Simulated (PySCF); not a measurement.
Simulated characterisation data

- NMR shieldings at PBE0/pcSseg-1/GIAO
- coordinates at the GFN2-xTB level
- B3LYP/pcJ-1 coupling constants
- program: PySCF 2.14
- isolated molecule, single conformer, rapidly exchanging positions averaged, no relativistic terms

Chemical shifts δ = σref − σ; 1H (σ = 31.72 ppm), 13C (σ = 186.93 ppm) vs TMS, all at this level. Multiplet labels drop J under 1 Hz and among equivalent protons, and merge close values. Unscaled 3J(H,H) run several per cent high. Splittings of carbon signals by F and P are missing where no couplings were computed. Where no couplings were computed, multiplicities follow the n + 1 count of equivalent neighbours, and m marks all less simple cases (inequivalent or close neighbours, rings, F or P nearby). One-bond C–F couplings are unscaled and too large by tens of Hz. Shifts are as computed. Against solution values, carbons near 30 ppm lie about +3 ppm off and those near 130 ppm about +5 ppm. Of 1211 compounds with measured shifts, 218 miss one by over three times the rms of a fit or turn the order of signals round; such compounds aren't used in these exercises. OH and NH positions are gas-phase values without hydrogen bonding to other molecules.

**1.** `CN[C@]12C=C[C@H]1C=C2`, C7H9N. 1H NMR (600 MHz, computed): δ 7.08 (m, 2H), 6.96 (m, 2H), 3.99 (m, 1H), 2.53 (s, 3H), 0.79 (br s, 1H). 13C{1H} NMR (computed): δ 157.0 (CH), 156.1 (CH), 80.6 (C), 55.5 (CH), 35.4 (CH3).

**2.** `COCF`, C2H5FO. 1H NMR (600 MHz, computed): δ 5.53 (d, J = 61.2 Hz, 2H), 3.70 (d, J = 2.2 Hz, 3H). 13C{1H} NMR (computed): δ 108.7 (d, J = 272.0 Hz), 58.5.

**3.** SMILES COC/P=C(\F)C(C)C, C6H12FOP. 1H NMR (600 MHz, computed): δ 4.83 (m, 2H), 3.55 (s, 3H), 2.87 (m, 1H), 1.26 (d, 6H). 13C{1H} NMR (computed): δ 235.2, 75.0, 60.5, 43.4, 23.3.

Wall time of the runs: B3LYP/pcJ-1 indirect spin-spin coupling (9 atoms), 16 s; PBE0/pcSseg-1 NMR shielding (3 runs, 9 to 21 atoms), 7.1 s to 3.6 min each. They ran on one thread of Intel Xeon at 2.5 GHz (where recorded). The times give a sense of scale, and aren't a controlled comparison. Some hosts were shared, so the times are rough.
